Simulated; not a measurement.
Spin states of hexachlorodisiloxane, started from a rough parent molecule geometry. Each multiplicity (1, 3) was relaxed separately from this start (or a copy with other small noise):

```xyz
9

Cl     2.2500     0.1958    -1.8012
Si     1.5614     0.3810     0.1190
Cl     2.5945    -0.6782     1.3723
Cl     1.3793     2.2716     0.6379
O      0.0751    -0.2493     0.1217
Si    -1.5477    -0.4302    -0.0378
Cl    -1.9754     0.3362    -1.8617
Cl    -2.4235     0.5784     1.4026
Cl    -1.9136    -2.4053     0.0472
```

Charge 0. Energies are electronic, without zero-point terms. Runs at multiplicity 5 are not shown (unconverged, doubtful or too high), so this orders the listed states alone. The multiplicity alone is fixed; the spatial state is the one that the search reached.

Results with PBE0/def2-SVP (unrestricted):

```
state    ΔE (kcal/mol)  <S²>  point group                                                 bonding                                                               Hessian
-------  -------------  ----  -----------  ------------------------------------------------------  --------------------------------------------------------------------
singlet            0.0  0.00           C1                                              same bonds  very flat minimum (lowest mode 6 cm⁻¹; its symmetry is not resolved)
triplet          105.6  2.00           Cs  complex of Cl5OSi2 + Cl (closest contact O···Cl 2.6 Å)  very flat minimum (lowest mode 1 cm⁻¹; its symmetry is not resolved)
```

- singlet: Bond lengths (Å): Cl1–Si2 2.034, Si2–Cl3 2.032, Si2–Cl4 2.036, Si2–O5 1.634, O5–Si6 1.634, Si6–Cl7 2.036, Si6–Cl8 2.034, Si6–Cl9 2.031; angles (°): Cl1–Si2–Cl3 110.0, Cl1–Si2–Cl4 109.7, Cl1–Si2–O5 109.2, Cl3–Si2–Cl4 109.9, Cl3–Si2–O5 108.3, Cl4–Si2–O5 109.7, Si2–O5–Si6 155.4, O5–Si6–Cl7 109.7 (the first ones only).
- triplet: Distances (Å): Cl1–Si2 2.036, Si2–Cl3 2.030, Si2–Cl4 2.030, Si2–O5 1.648, O5–Si6 1.671, Si6–Cl7 2.061, Si6–Cl9 2.061; angles (°): Cl1–Si2–Cl3 110.0, Cl1–Si2–Cl4 110.0, Cl1–Si2–O5 108.7, Cl3–Si2–Cl4 110.2, Cl3–Si2–O5 108.9, Cl4–Si2–O5 108.9, Si2–O5–Si6 151.2, O5–Si6–Cl7 107.4 (the first ones only); closest contact between the pieces: O5···Cl8 2.60.

triplet: Which piece holds the spin is not read from the run.
triplet: Distances between the pieces and their soft modes are only loosely converged.
